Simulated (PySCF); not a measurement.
Trend along the sixth-period p block: MGe molecules

CCSD(T) with double-zeta basis sets in PySCF, for the lowest determinant that a PBE0 search found; no spin–orbit coupling. De refers to high-spin ground-configuration atoms.

```
 M       basis  reference, frozen orbitals  state (unpaired electrons)  Re (Å)  ωe (cm⁻¹)  De (eV)
Tl    def2-SVP                     UHF, 13         quartet (σ ↑, π ↑↑)   2.754        157     1.87
Pb    def2-SVP                     UHF, 13              triplet (π ↑↑)   2.680        203     1.99
Bi  cc-pVDZ-PP                      UHF, 8               doublet (π ↑)   2.577        229     1.82
At  cc-pVDZ-PP                      UHF, 8               doublet (π ↑)   2.656        211     2.46
```

Problem. By what factor does the well depth vary along the series?

Solution. At CCSD(T) it runs from 1.82 eV (GeBi) to 2.46 eV (GeAt), a factor of 1.35.

The rows differ in basis set, which adds steps of its own.

The state changes along the series, so neighbouring rows are not always alike in their bonding.

Correlated steps freeze the inner cores (8 to 13 orbitals); shallow outer-core shells are correlated. Correlated levels converge slowly with the basis: in double zeta they bind strong bonds too weakly, by up to about 1 eV, and carry superposition errors of some tenths. These are scalar-relativistic numbers at best; spin–orbit coupling would shift them, the dissociation energy most. States were picked by a PBE0 search and need not be the measured ground states.
